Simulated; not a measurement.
An input meant for GaCl₃ (charge 0, singlet; atoms displaced at random, 0.15 Å in each coordinate; with a point charge).

```yaml
crystal:
  periodic: [false, false, false]
  atoms:
    - {symbol: Ga, position_ang: [-0.098688, -0.057687, 0.004891]}
    - {symbol: Cl, position_ang: [0.738880, -0.465870, -0.963518]}
    - {symbol: Cl, position_ang: [-0.702799, 1.124512, -0.238294]}
    - {symbol: Cl, position_ang: [-0.030206, -0.617246, 1.042943]}
basis:
  gaussian: {orbitals: cc-pVTZ-DK, fitting: {mean_field: cc-pVTZ-jkfit}, point_charges: [{charge: 1.00, position_ang: [4.997, 0.057, -0.226]}]}
hamiltonian: {xc: {name: BHLYP}, dispersion: d3bj}
scf: {omitted_lower_state_checks: [starts]}
output: {forces: true}
```

```sh
$ dft run in.yaml --threads 4 --pin off --events-out ev --progress --plain --max-ram 3916MiB
```

Output, abridged:

```
Functional definition: BHLYP
570 factors; integrals over basis functions are off by at most 3.4e-1 eV
mean field evaluation 1: about -90492.5408 eV, gradient 4.0e1 eV
mean field evaluation 2: about -90493.5723 eV, gradient 3.2e1 eV
mean field evaluation 4: about -90494.6139 eV, gradient 1.2e0 eV
mean field evaluation 8: about -90494.6119 eV, gradient 1.8e-2 eV
mean field -90494.61190988 eV, -3325.6156482372 hartree, gradient 6.4e-5 eV, S^2 0.000000; 0 other end points of the search recorded, 0 dependent functions left out
reference -90494.61205321 eV, -3325.6156535044 hartree; 41, 41 occupied and 104, 104 virtual orbitals, 570 factors
Total energy: -90494.91416574 eV, -3325.6267559351 hartree
Relativity: scalar
Atom 0 at    -0.098688    -0.057687     0.004891 Å, force   -27.420391    32.507323   -71.190629 eV/Å
Atom 1 at     0.738880    -0.465870    -0.963518 Å, force    67.768232   -33.430978   -80.827309 eV/Å
Atom 2 at    -0.702799     1.124512    -0.238294 Å, force   -48.854976    92.250378   -18.777998 eV/Å
Atom 3 at    -0.030206    -0.617246     1.042943 Å, force     8.538575   -91.283922   170.839280 eV/Å
Dipole moment:    -0.290384     0.031776     0.018837 e Å
Checks for a lower state left out: starts
```

In this input the geometry is squeezed to about two thirds of its size. The run converged. The result belongs to that input, not to the species as meant.

DK, ANO-RCC and x2c sets are all-electron and run with scalar relativity unless a key says otherwise.

Run time: the calculation behind this (4 atoms in its input) took 2.1 s of wall time on 4 threads of Arm Neoverse V1. The host was shared, so the time is rough. The program was a development build.
